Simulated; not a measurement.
Spin states of [ZnBr2]+, started from a rough parent molecule geometry. Each multiplicity (2, 4) was relaxed separately from this start (or a copy with other small noise):

```xyz
3

Zn     0.0140     0.0205    -0.0111
Br    -0.2137     1.7454    -1.4071
Br     0.1998    -1.7659     1.4181
```

Charge 1. Energies are electronic, without zero-point terms. Only these multiplicities were tried. The multiplicity alone is fixed; the spatial state is the one that the search reached.

### Question
What spin state does PBE0/def2-TZVP (unrestricted) prefer here?

### Answer
Doublet < quartet. The doublet lies lowest; the quartet follows 56.3 kcal/mol above it.

```json
[
 {"state": "doublet", "ΔE (kcal/mol)": "0.0", "<S²>": "0.76", "point group": "D∞h", "bonding": "same bonds, linear", "Hessian": "minimum"},
 {"state": "quartet", "ΔE (kcal/mol)": "56.3", "<S²>": "3.76", "point group": "Cs", "bonding": "lost Zn–Br; formed Br–Br (bonds: 1 Br–Br, 1 Br–Zn)", "Hessian": "minimum"}
]
```

- doublet: distances Zn1–Br2 2.253 Å, Zn1–Br3 2.253 Å; angles at Zn1 180°.
- quartet: distances Zn1–Br2 2.540 Å.
